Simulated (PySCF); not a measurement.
A PySCF script (with the pyscf-properties extension) for the NMR shieldings of `B[C@@H](OB(C)OC)B(F)F`, C₃H₉B₃F₂O₂, on a GFN2-xTB geometry:

```python
import basis_set_exchange as bse
import numpy as np
from pyscf import gto, dft
from pyscf.prop import nmr

atoms = """
B     1.877234   -1.133797    0.021983
C     1.673021    0.403438   -0.313253
O     0.468502    0.977994    0.199233
B    -0.732946    0.365110    0.072408
C    -0.928384   -1.066535   -0.632896
O    -1.758201    1.093709    0.575204
C    -3.099780    0.676791    0.548833
B     2.957434    1.134121    0.276224
F     2.983988    1.804262    1.401295
F     4.128459    1.049756   -0.328611
H     2.543173   -1.781129   -0.684261
H     1.495489   -1.543499    1.044672
H     1.683335    0.557503   -1.402349
H     0.033557   -1.552681   -0.817934
H    -1.435071   -0.967517   -1.591725
H    -1.521955   -1.742123   -0.021159
H    -3.238007   -0.250726    1.111736
H    -3.693445    1.466742    1.009575
H    -3.446206    0.517834   -0.476440
"""
names = dict.fromkeys(["B", "C", "O", "F", "H"], "pcSseg-1")
basis = {el: gto.basis.parse(bse.get_basis(n, elements=[el], fmt="nwchem")) for el, n in names.items()}
mol = gto.M(atom=atoms, basis=basis, charge=0, verbose=0)
mf = dft.RKS(mol, xc="PBE0")
mf.grids.level = 2
mf.grids.alignment = dft.numint.BLKSIZE   # the property module wants whole blocks of grid points
mf.conv_tol = 1e-9
mf.kernel()

calc = nmr.RKS(mf)   # GIAO
C = mf.mo_coeff
Co = C[:, mf.mo_occ > 0]
resp = mf.gen_response(singlet=True, hermi=2)
def vind(x):   # induced exchange potential for any number of trial vectors
    d = np.einsum("pi,xij,qj->xpq", C, 2 * x.reshape(-1, C.shape[1], Co.shape[1]), Co, optimize=True)
    return np.einsum("xpq,pi,qj->xij", resp(d - d.transpose(0, 2, 1)), C, Co, optimize=True).ravel()
mo1, _ = nmr.rhf.solve_mo1(calc, with_cphf=vind)
sigma = calc.kernel(mo1)
for i, s in enumerate(sigma):   # ppm
    w = np.linalg.eigvalsh((s + s.T) / 2)
    print("%2d %-2s iso %8.1f  s11 %8.1f  s22 %8.1f  s33 %8.1f" % (i, mol.atom_pure_symbol(i), w.mean(), *w))
```

Question: Give the expected output.

Answer: 
```
 0 B  iso     20.6  s11    -52.3  s22    -14.1  s33    128.2
 1 C  iso    106.6  s11     77.4  s22    102.8  s33    139.5
 2 O  iso    172.3  s11     14.8  s22    216.9  s33    285.0
 3 B  iso     70.2  s11     58.6  s22     68.6  s33     83.6
 4 C  iso    185.6  s11    180.2  s22    183.7  s33    193.0
 5 O  iso    220.8  s11     38.1  s22    286.6  s33    337.6
 6 C  iso    131.6  s11    105.4  s22    107.8  s33    181.7
 7 B  iso     74.0  s11     52.1  s22     82.3  s33     87.7
 8 F  iso    232.0  s11     44.5  s22    280.6  s33    370.8
 9 F  iso    236.2  s11     63.3  s22    278.4  s33    366.8
10 H  iso     24.1  s11     16.8  s22     26.6  s33     28.8
11 H  iso     24.3  s11     15.4  s22     26.7  s33     30.9
12 H  iso     26.4  s11     22.5  s22     25.1  s33     31.7
13 H  iso     33.9  s11     29.3  s22     33.4  s33     38.9
14 H  iso     31.4  s11     27.1  s22     28.9  s33     38.1
15 H  iso     31.2  s11     27.0  s22     29.5  s33     37.1
16 H  iso     28.0  s11     24.2  s22     26.2  s33     33.5
17 H  iso     27.7  s11     23.4  s22     25.8  s33     33.8
18 H  iso     28.1  s11     24.3  s22     26.3  s33     33.8
```

These numbers come from an equivalent density-fitted implementation of the same equations, which agrees with the script to about 0.01 ppm for H and up to a few tenths of a ppm for heavy atoms, so last digits may differ.

Size and cost of the density-fitted run: 215 basis functions, 68 s wall time on 1 thread of an Arm Neoverse N1, shared host; peak memory 0.96 GiB.
